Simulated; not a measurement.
An input meant for Cu(cat)(dadH) (C8H8CuN2O2) (charge 0, doublet).

```yaml
crystal:
  periodic: [false, false, false]
  atoms:
    - {symbol: Cu, position_ang: [-0.901176, -0.902297, 0.001981]}
    - {symbol: O, position_ang: [1.010293, -0.778773, 0.394113]}
    - {symbol: C, position_ang: [1.422958, 0.428116, 0.206603]}
    - {symbol: C, position_ang: [2.772686, 0.834893, 0.385124]}
    - {symbol: C, position_ang: [3.123454, 2.159229, 0.186263]}
    - {symbol: C, position_ang: [2.154327, 3.125979, -0.201113]}
    - {symbol: C, position_ang: [0.829987, 2.772836, -0.395684]}
    - {symbol: C, position_ang: [0.425565, 1.423003, -0.212743]}
    - {symbol: O, position_ang: [-0.781223, 1.008180, -0.396110]}
    - {symbol: H, position_ang: [3.504717, 0.080786, 0.687367]}
    - {symbol: H, position_ang: [4.160976, 2.474202, 0.333586]}
    - {symbol: H, position_ang: [2.467401, 4.163602, -0.351761]}
    - {symbol: H, position_ang: [0.074080, 3.503073, -0.697788]}
    - {symbol: N, position_ang: [-2.786256, -1.127967, 0.545314]}
    - {symbol: C, position_ang: [-3.271558, -2.301414, 0.216084]}
    - {symbol: C, position_ang: [-2.297375, -3.275471, -0.199431]}
    - {symbol: N, position_ang: [-1.125800, -2.789471, -0.534208]}
    - {symbol: H, position_ang: [-3.493736, -0.413017, 0.725390]}
    - {symbol: H, position_ang: [-4.343198, -2.541511, 0.247301]}
    - {symbol: H, position_ang: [-2.535843, -4.347583, -0.226071]}
    - {symbol: H, position_ang: [-0.410270, -3.496405, -0.714229]}
basis:
  gaussian: {orbitals: pcseg-2, fitting: {mean_field: def2-universal-jkfit}, final_grid: {core_spheres: 20, valence_spheres: 16, degree: 47}}
magnetization: {spin_polarized: true, initial_magnetization: 1}
hamiltonian: {xc: {name: HF}}
correlation: {method: mp2, frozen_orbitals: {Cu: 9}}
scf: {lower_state_search: light}
```

```sh
$ dft run in.yaml --threads 2 --pin off --events-out ev --progress --plain --max-ram 32768MiB --backend cuda --devices 0, --max-vram 18GiB
```

It prints (some lines left out):

```
Functional definition: HF
Error: "frozen_orbitals" has no count for O
```

In this input frozen orbitals are typed for one element alone, and the program wants a count for each (the count typed has to fit that element's core, too). The program refused the input.

Run time: the calculation behind this (21 atoms in its input) lasted 4.3 s of wall time on one NVIDIA H100 GPU, with 2 threads of AMD EPYC 7R13. The host and GPU were shared, so the time is rough. The program was a development build.
